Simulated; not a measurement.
Reactions of AlBrFHS, SMILES `[F][Al]([SH])[Br]`.

Isolated molecules relaxed with PBE0-D4/def2-TZVP; ΔE leaves out vibrations. CBS: MP2 limit from def2 TZ/QZ plus the TZ coupled-cluster correction, frozen cores. This one scheme is used for every species. def2 core potentials past Kr. For Br, Ge, Zr outer-core shells are correlated without core-valence functions, which leaves a few kJ/mol of doubt a bond. Scalar relativity is left out up to krypton. One conformer a species, not always the lowest.

Task: Order these by ΔE at CCSD(T)/CBS, lowest first. (Estimate.)
A. `[F][Al]([SH])[Br]` + H₂ → `[F][AlH][Br]` + H₂S
B. `[F][Al]([SH])[Br]` + `CB(O)CO` → `O[CH2][Al]([SH])[Br]` + `CB(O)F`
C. `[F][Al]([SH])[Br]` + `[OH][Ge][OH]` → `[OH][Al]([F])[Br]` + `[OH][Ge][SH]`
D. `[F][Al]([SH])[Br]` + `[CH3][Zr]([OH])([F])[F]` → `[CH3][Al]([F])[SH]` + `[OH][Zr]([F])([F])[Br]`
E. `[F][Al]([SH])[Br]` + H–F → `[F][Al]([F])[SH]` + HBr
F. `[F][Al]([SH])[Br]` + `CC(C)C` → `[CH3][Al]([SH])[Br]` + `CC(C)F`
G. `[F][Al]([SH])[Br]` + `S[SiH2]Cl` → `[F][Al]([Cl])[Br]` + `S[SiH2]S`

Result: D (-51.6 kJ/mol), C (-33.3 kJ/mol), E (-17.9 kJ/mol), G (-2.9 kJ/mol), B (+41.1 kJ/mol), A (+91.8 kJ/mol), F (+196.7 kJ/mol).

Largest T1 diagnostic: 0.017, for `[CH3][Zr]([OH])([F])[F]`.

Wall times of runs on species here: PBE0-D4/def2-TZVP vibrational analysis (20 runs), 0.15 s to 2.2 min each. They ran on 2 to 4 threads of various AMD EPYC and Intel Xeon processors (where recorded), plus one NVIDIA H100 GPU for one of the runs. Some shared hosts and GPUs; development build.
